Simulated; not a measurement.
Stepwise reaction of `C[CH](C)[Al]([NH2])[CH](C)C` with hydrogen, as a gas-phase model of exchange steps in deposition or etching. ΔE in kJ/mol.

Computed with an electronic-structure code on PBE0-D4/def2-TZVP structures; ΔE is electronic, products minus reactants. CCSD(T)/CBS is the MP2 limit (def2-TZVPP, def2-QZVPP) plus CCSD(T) − MP2 in def2-TZVPP, frozen cores. This one scheme is used for every species. Functionals use def2-TZVPP. B3LYP here is the variant with VWN-RPA as its local correlation; programs differ in this. Each species was taken in one conformer, which may not be the lowest.

```tsv
step	reaction	PBE-D4	B3LYP-D4	ωB97M-V	CCSD(T)/CBS
2	`C[CH](C)[AlH][NH2]` + H₂ → `[NH2][AlH2]` + `CCC`	-37.9	-44.7	-43.5	-42.6
```

Give the row of step 1, `C[CH](C)[Al]([NH2])[CH](C)C` + H₂ → `C[CH](C)[AlH][NH2]` + `CCC`. (Estimate.)

Computed: 
```
step                                                           reaction  PBE-D4  B3LYP-D4  ωB97M-V  CCSD(T)/CBS
   1  `C[CH](C)[Al]([NH2])[CH](C)C` + H₂ → `C[CH](C)[AlH][NH2]` + `CCC`   -39.8     -45.9    -45.3        -43.9
```

By hand: ΔE of the 2 steps together at CCSD(T)/CBS.

(-43.9) + (-42.6) = -86.5 kJ/mol, or -43.2 kJ/mol a step.

In ΔE the steps differ by no more than 1.3 kJ/mol. All are downhill at CCSD(T)/CBS. PBE-D4 differs from CCSD(T)/CBS by 4.1 to 4.7 kJ/mol a step. Only this route is followed, and other bonds may react first. Isolated molecules leave out the surface, adducts and barriers. Largest T1 diagnostic: 0.011.

Wall times of runs on species here (2 to 24 atoms): PBE0-D4/def2-TZVPP single point (5 runs), 0.05 to 7 s each on 2 to 4 threads, plus one NVIDIA H100 GPU for 2 of the runs; PBE0-D4/def2-TZVP vibrational analysis (4 runs), 0.15 s to 3.3 min each on 2 threads, plus one NVIDIA H100 GPU for one of the runs. The processor was AMD EPYC 7R13 (where recorded). Some hosts and some GPUs were shared with other jobs. The program was a development build.
